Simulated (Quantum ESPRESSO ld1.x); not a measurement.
Problem. Am II, 94 electrons, occupied as [Rn] 5f7 7s1. Method: Dirac Kohn-Sham, BLYP, spin-unpolarised, spherical densities, point nucleus; open shells are shared between the two j in proportion to 2j + 1; computed with ld1.x of Quantum ESPRESSO 7.5. Some entries of the table are withheld. Estimate them.

| orbital | occ. | eigenvalue (hartree) | <r> (bohr) |
|---|---|---|---|
| 1s1/2 | 2 | (1) | 0.01299 |
| 2s1/2 | 2 | -871.0388 | 0.05371 |
| 2p1/2 | 2 | -840.4809 | 0.04332 |
| 2p3/2 | 4 | -675.1043 | 0.05398 |
| 3s1/2 | 2 | -222.2424 | 0.1401 |
| 3p1/2 | 2 | -208.4104 | 0.1314 |
| 3p3/2 | 4 | -169.9785 | 0.1505 |
| 3d3/2 | 4 | -148.4714 | 0.1295 |
| 3d5/2 | 6 | -140.8255 | 0.1351 |
| 4s1/2 | 2 | -57.8007 | 0.3036 |
| 4p1/2 | 2 | -51.5216 | 0.3015 |
| 4p3/2 | 4 | -41.3388 | 0.3388 |
| 4d3/2 | 4 | -31.4633 | 0.3342 |
| 4d5/2 | 6 | -29.6130 | 0.3452 |
| 4f5/2 | 6 | -16.6125 | 0.3314 |
| 4f7/2 | 8 | -16.1171 | 0.3367 |
| 5s1/2 | 2 | -13.1405 | 0.6263 |
| 5p1/2 | 2 | (2) | 0.6492 |
| 5p3/2 | 4 | (3) | 0.7292 |
| 5d3/2 | 4 | -4.5100 | 0.8092 |
| 5d5/2 | 6 | -4.1374 | 0.8373 |
| 6s1/2 | 2 | (4) | 1.388 |
| 6p1/2 | 2 | (5) | 1.557 |
| 6p3/2 | 4 | (6) | 1.821 |
| 5f5/2 | 3 | -0.3367 | 1.327 |
| 7s1/2 | 1 | -0.3341 | 3.717 |
| 5f7/2 | 4 | -0.2941 | 1.383 |

Solution. 
(1) 1s1/2 eigenvalue (hartree): -4606.6340
(2) 5p1/2 eigenvalue (hartree): -10.6463
(3) 5p3/2 eigenvalue (hartree): -8.1395
(4) 6s1/2 eigenvalue (hartree): -2.0846
(5) 6p1/2 eigenvalue (hartree): -1.3643
(6) 6p3/2 eigenvalue (hartree): -0.9741

Timing: the calculation behind this took 1.4 s (wall time) on one thread (processor not recorded).
